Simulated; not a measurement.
`CB(F)C(O)S` + `C[SeH]` → `C[Se]B(C)F` + `OCS`  (ligand exchange at a B–C bond)

Calculated with an electronic-structure code (gas phase, PBE0-D4/def2-TZVP geometries, no zero-point term in ΔE). CCSD(T)/CBS is the MP2 limit (def2-TZVPP, def2-QZVPP) plus CCSD(T) − MP2 in def2-TZVPP, frozen cores. For Se outer-core shells are correlated without core-valence functions, which leaves a few kJ/mol of doubt a bond. Scalar relativity is left out up to krypton. Each species was taken in one conformer, which may not be the lowest. Close contacts that the SMILES don't draw, and that count in the energies: S···B 2.43 Å in `CB(F)C(O)S`.

```json
{"species": "`CB(F)C(O)S`", "HF/CBS(def2) energy (Eh)": "-675.96057"}
{"species": "`C[SeH]`", "HF/CBS(def2) energy (Eh)": "-2440.10737"}
{"species": "`C[Se]B(C)F`", "HF/CBS(def2) energy (Eh)": "-2603.43821"}
{"species": "`OCS`", "HF/CBS(def2) energy (Eh)": "-512.65543"}
```

(1) Work out ΔE.

Largest T1 diagnostic among the species: 0.013.

## Answers

(1) ΔE = (-2603.43821) + (-512.65543) − (-675.96057) − (-2440.10737) = -0.02570 Eh = -16.1 kcal/mol. CCSD(T)/CBS gives -14.5 kcal/mol.

From PBE to PBE0 (25 % exact exchange), in def2-TZVPP and without D4, ΔE moves by −1.0 kcal/mol. In def2-TZVPP, CCSD(T) changes the Hartree–Fock value by +2.3 kcal/mol (the triples alone add +0.5 kcal/mol) and MP2 changes it by +1.2 kcal/mol.

Wall times of runs on species here (6 to 12 atoms): PBE0-D4/def2-TZVPP single point (4 runs), 1.2 to 6 s each; CCSD(T)/def2-TZVPP single point (4 runs), 12 s to 8.1 min each. They ran on 2 to 4 threads of AMD EPYC 7R43 or Intel Xeon Platinum 8488C (where recorded). Some hosts were shared with other jobs. The program was a development build.
